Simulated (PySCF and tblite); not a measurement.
Results of a calculation; reference values are marked as such.
System: C₈H₁₀Si, numbered as in [SiH3:1][C:2]1=[CH:3]/[CH:4]=[CH:5]\[CH:6]=[CH:7]/[CH:8]=[CH:9]\1.

The path came from a restrained scan, a climbing-image band and a saddle search at GFN2-xTB; energies are PBE0/pcSseg-1 + D3(BJ)//GFN2-xTB, thermal terms GFN2-xTB. Rate constants are transition-state-theory values, counting equivalent paths, without tunnelling. Programs: tblite and PySCF.

Question: What barrier does the inversion of the 8-membered ring (2–3–4–5–6–7–8–9) meet, and how fast is it at 298 K?

Answer: The electronic barrier is 14.1 kcal/mol and ΔG‡(298 K) 15.3 kcal/mol, over a Cs saddle with an imaginary mode of 131i cm⁻¹ (GFN2-xTB). With 1 equivalent path, k is 40 s⁻¹, a mean lifetime of the start of 25 ms against this motion.
